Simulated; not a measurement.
Isoelectronic series with 45 electrons, all held in the configuration [Kr] 4d9, which need not be the ground one along the series. All-electron calculation, Dirac Kohn-Sham, PBE, spin-unpolarised, spherical densities, point nucleus; open shells fill j = l - 1/2 first. Program: a radial shooting solver on a logarithmic mesh with Libxc functionals. Total energies (hartree) and mean radii <r> (bohr) (* marks an orbital that is empty in some or all of the ions):

ion    E (hartree)  5p1/2*  5s1/2*   4d5/2   4d3/2
Np48+  -27328.7585  0.5192  0.5173  0.3146  0.3069
Pu49+  -28055.5273  0.5097  0.5081  0.3097  0.3020
Am50+  -28795.6321  0.5005  0.4991  0.3050  0.2973
Cm51+  -29549.3635  0.4916  0.4904  0.3005  0.2927
Bk52+  -30317.0294  0.4829  0.4820  0.2960  0.2882
Cf53+  -31098.9563  0.4744  0.4738  0.2917  0.2839
Es54+  -31895.4908  0.4662  0.4657  0.2876  0.2796
Fm55+  -32707.0018  0.4582  0.4579  0.2835  0.2755
Md56+  -33533.8821  0.4504  0.4503  0.2796  0.2715
No57+  -34376.5512  0.4427  0.4428  0.2757  0.2676
Lr58+  -35235.4572  0.4353  0.4355  0.2720  0.2638
Rf59+  -36111.0804  0.4280  0.4284  0.2683  0.2602
Db60+  -37003.9364  0.4209  0.4215  0.2648  0.2566
Sg61+  -37914.5798  0.4140  0.4147  0.2613  0.2530
Bh62+  -38843.6085  0.4072  0.4080  0.2580  0.2496
Hs63+  -39791.6692  0.4005  0.4015  0.2547  0.2463
Mt64+  -40759.4624  0.3940  0.3951  0.2515  0.2430
Ds65+  -41747.7497  0.3876  0.3888  0.2484  0.2398
Rg66+  -42757.3617  0.3814  0.3826  0.2453  0.2367
Cn67+  -43789.2066  0.3752  0.3766  0.2423  0.2337
Fl69+  -45923.6855  0.3632  0.3647  0.2366  0.2279
Mc70+  -47028.6345  0.3574  0.3590  0.2338  0.2250

Run times: 22 timed runs behind this took 0.15 to 5.5 s of wall time each (median 0.16 s), on one thread of Arm Neoverse N1. The hosts were shared with other jobs.
